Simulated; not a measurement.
C$_{3}$H$_{6}$SSi (`C[SiH]1C=CS1`). Total charge 0; spin multiplicity 1.

```xyz
11

C     1.410   -1.098    0.424
Si   -0.276   -0.323    0.524
C    -1.056    0.359   -1.001
C    -1.030    1.631   -0.577
S    -0.294    1.794    1.037
H     1.341   -2.099   -0.013
H     2.074   -0.492   -0.194
H     1.849   -1.195    1.420
H    -1.162   -1.121    1.412
H    -1.461    0.022   -1.946
H    -1.395    2.522   -1.085
```

Task: List the harmonic frequencies (cm⁻¹, unscaled) at PBE0-D4/def2-TZVP. (Best estimate.)

Result: the program gave: 142, 162, 178, 360, 443, 502, 656, 659, 694, 748, 751, 786, 830, 904, 968, 1064, 1272, 1276, 1441, 1444, 1553, 2218, 3049, 3131, 3150, 3158, 3229.

Task: Is this a minimum?

Result: Yes, all 27 modes are real.

Task: Give the ideal-gas thermochemistry at 298.15 K and 1 bar (rigid rotor, harmonic oscillator; point group C1, symmetry number 1).

Result: Zero-point energy 208.0 kJ/mol; H(298) − E = 227.3 kJ/mol; entropy 331.2 J/(mol·K), of which translation 166.6, rotation 111.9, vibration 52.8; G(298) − E = 128.6 kJ/mol.

Task: And at 400, 500, 600, 800 and 1000 K?

Result: 
| T (K) | H − E (kJ/mol) | S (J/mol/K) | G − E (kJ/mol) |
| --- | --- | --- | --- |
| 400 | 239.3 | 365.5 | 93.1 |
| 500 | 253.1 | 396.3 | 55.0 |
| 600 | 268.6 | 424.5 | 13.9 |
| 800 | 303.3 | 474.3 | -76.1 |
| 1000 | 341.8 | 517.2 | -175.4 |

Wall-clock times of runs on this molecule (11 atoms): PBE0-D4/def2-TZVP relaxation, 24 s; PBE0-D4/def2-TZVP vibrational analysis, 2.6 min. They ran on 4 threads of Arm Neoverse V2. The hosts were shared, so the times are rough. The program was a development build.
